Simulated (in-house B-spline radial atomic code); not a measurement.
RPA and G0W0 on PBEsol: the actinium ion Ac²⁺

Configuration [Rn] 7s1, highest spin, mean-field start PBEsol. Computed with an all-electron radial atomic-structure program (B-spline basis): all electrons, scalar-relativistic (spin-free one-electron X2C), finite nucleus, each spin shell either full or empty, empty states to l = 9 with an (l + 1/2)⁻⁴ tail; G0W0 by contour deformation at full frequency.

Without the two-electron picture change, the correlation of inner shells comes somewhat too large for so heavy an element.

RPA overbinds a lone outer s electron by self-correlation, and G0W0 tends to as well.

Command:
```bash
python run_gw.py task.json out
```
Settings (radii: box in bohr, nucleus in fm):
```
Z                        89
electrons                87
configuration            [Rn] 7s1
hamiltonian              x2c
method                   pbesol
lmax                     9
rms_radius               5.66974
spin_polarised           True
box_radius               17.55
intervals                68
ion_configuration        [Xe] 4f14 5d10 6s2 6p6
```

Run time, properties included: 28 s on 1 thread of Arm Neoverse N1, with other jobs on the host.

Energies (hartree):

| term | value |
| --- | --- |
| mean-field total | -25704.32582 |
| Hartree-Fock functional on these orbitals | -25704.17702 |
| direct second order | -8.9765 |
| second-order exchange | 2.2315 |
| SOSEX correction | 2.0881 |

(1) What is the RPA correlation energy, and what remains with SOSEX?

Quasi-particle levels (eV):

```
level  occupied  mean field  Σx - vxc     Σc  QP weight     G0W0
7s up       yes     -15.014     -1.57      ?          ?        ?
6d up        no     -14.573      5.20  -2.08      0.819  -11.451
```

G0W0 = mean field + (Σx - vxc) + Σc, with Σc (partial-wave tail included) taken at the quasi-particle energy. Only the outer levels were computed. Levels of low weight are left out.

(2) Where does G0W0 put 7s up?

(3) What does it cost to remove one electron (to [Xe] 4f14 5d10 6s2 6p6) by differences of total energies, each species on its own start (correlation terms add to the Hartree-Fock functional)?

## Answers

(1) RPA gives -7.8914 hartree (-2.47 eV per electron); RPA + SOSEX gives -5.8032, and the second-order doubles -6.7451 hartree (no singles). SOSEX takes back 26 % of the RPA value.

(2) At -18.019 eV, with Σc = -1.43 eV and a quasi-particle weight of 0.911. The tabulated removal energy is 17.436 ± 0.006 eV (NIST, semi-empirical); the calculation leaves out spin-orbit coupling, Breit and QED terms, and what these don't explain is the method's own error.

(3) PBEsol 17.613 eV, Hartree-Fock functional 16.570 eV, + RPA 18.188 eV, + RPA + SOSEX 17.376 eV, + second order 18.140 eV. Tabulated: 17.436 ± 0.006 eV (NIST, semi-empirical); the calculation leaves out spin-orbit coupling, Breit and QED terms, and what these don't explain is the method's own error.
